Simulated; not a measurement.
PBE against PBE0 for GeH3(tBu). Each level is taken at its own relaxed geometries (where no basis is named, def2-TZVP; DFT functionals carry a dispersion term only where D3 is named).

The structure compared is the lowest at PBE0 among those that both levels reach and that pass the checks made (modes over 15 cm⁻¹, clear bonding, no singlet with degenerate open orbitals and, where defined, T1 under 0.022 for singlets or 0.03 for open shells and <S²> within 0.1 of the pure value). Its geometry at PBE:

```xyz
17

Ge     0.7388     1.6936     0.2016
C     -0.0567    -0.1301    -0.0155
C     -0.2594    -0.7497     1.3737
C      0.9040    -0.9937    -0.8439
C     -1.4046     0.0009    -0.7372
H      2.1057     1.6036     0.9314
H      0.9618     2.3547    -1.1850
H     -0.2069     2.5999     1.0343
H     -0.6993    -1.7585     1.2783
H      0.6908    -0.8551     1.9191
H     -0.9421    -0.1503     1.9952
H      1.8834    -1.1044    -0.3539
H      1.0728    -0.5735    -1.8472
H      0.4845    -2.0069    -0.9764
H     -1.2935     0.4468    -1.7374
H     -2.1168     0.6182    -0.1685
H     -1.8626    -0.9956    -0.8687
```
Charge 0, spin multiplicity 1.

```
quantity                                                PBE  r2SCAN  B3LYP (VWN5)        PBE0
----------------------------------------------------  -----  ------  ------------  ----------
mean C–C bond of the singlet (Å)                      1.535   1.530         1.535  (withheld)
mean C–Ge bond of the singlet (Å)                     2.001   1.983         2.001  (withheld)
mean C–H bond of the singlet (Å)                      1.102   1.095         1.094  (withheld)
mean Ge–H bond of the singlet (Å)                     1.552   1.538         1.544  (withheld)
highest mode of the singlet (cm⁻¹)                     3031    3093          3082  (withheld)
harmonic zero-point energy of the singlet (kcal/mol)  87.62   90.02         90.01  (withheld)
```

### Question
Estimate the withheld PBE0 values from the levels shown.

### Answer

- mean C–C bond of the singlet (Å), PBE0: 1.525
- mean C–Ge bond of the singlet (Å), PBE0: 1.982
- mean C–H bond of the singlet (Å), PBE0: 1.095
- mean Ge–H bond of the singlet (Å), PBE0: 1.542
- highest mode of the singlet (cm⁻¹), PBE0: 3113
- harmonic zero-point energy of the singlet (kcal/mol), PBE0: 90.40

PBE − PBE0: mean C–C bond of the singlet (Å) +0.009; mean C–Ge bond of the singlet (Å) +0.020; mean C–H bond of the singlet (Å) +0.007; mean Ge–H bond of the singlet (Å) +0.010; highest mode of the singlet (cm⁻¹) -82; harmonic zero-point energy of the singlet (kcal/mol) -2.78.

Singlets are unrestricted at PBE, r2SCAN, B3LYP (VWN5), PBE0. Only some starts were tried; other isomers or loose complexes may lie lower. Multiplicity 3 is left out (a mode under 15 cm⁻¹ at PBE0). Multiplicity 5 is left out (unconverged or unlike at the two levels, or too high above the lowest end found). Modes are matched by rank, not by symmetry. 

PBE0 is itself an approximate functional, so these are differences between two approximations. Differences are taken before rounding.
Bonds are judged by distance (1.2 times the sum of covalent radii, 1.32 for bridging hydrogen, 1.5 where pieces are held stiffly; atoms across a flat four-ring of two O, N, S or halogen bridges, and doubly bridged s-block atoms, are not joined).
